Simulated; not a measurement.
A structure relaxed at r2SCAN-D4/def2-SVP, charge 1, doublet:

```csv
atom,x (Å),y (Å),z (Å)
Ru1,0.000,0.000,0.000
C2,1.406,-0.476,1.671
C3,0.608,-1.636,1.446
C4,-0.755,-1.280,1.674
C5,-0.807,0.106,2.042
C6,0.539,0.607,2.041
H7,2.491,-0.422,1.566
H8,0.972,-2.618,1.139
H9,-1.612,-1.948,1.567
H10,-1.701,0.669,2.312
H11,0.848,1.618,2.311
C12,-0.557,1.654,-1.444
C13,-1.406,0.524,-1.644
C14,-0.589,-0.595,-2.027
C15,0.775,-0.146,-2.059
C16,0.784,1.242,-1.700
H17,-0.875,2.651,-1.137
H18,-2.491,0.515,-1.521
H19,-0.942,-1.594,-2.285
H20,1.642,-0.745,-2.340
H21,1.670,1.874,-1.612
```

Task: Give its formula, name or SMILES.

Result: [RuCp2]+ (C₁₀H₁₀Ru⁺).

Task: Summarise the bond lengths by kind (pairs closer than 1.2 times the sum of covalent radii, bridged metal pairs left out).

Result: 10 × C–C 1.43 to 1.44 Å; 10 × C–Ru 2.19 to 2.27 Å; 10 × C–H 1.09 Å. The metal has 10 neighbours: C 2.24 Å, C 2.27 Å, C 2.24 Å, C 2.20 Å, C 2.20 Å, C 2.27 Å, C 2.23 Å, C 2.19 Å, C 2.20 Å, C 2.25 Å.

In the def2 sets Ru takes a core potential; there is no spin–orbit coupling. The relaxation made no stability test and no search for a lower SCF solution.

Time and hardware: the r2SCAN-D4/def2-SVP relaxation behind this (21 atoms in its input) needed 2.9 min (wall time) on 4 threads of Intel Xeon at 2.6 GHz. Command: `dft run in.yaml --threads 4 --pin off --events-out ev --progress --plain --max-ram 6963MiB`. The host was shared, so the time is rough. The program was a development build.
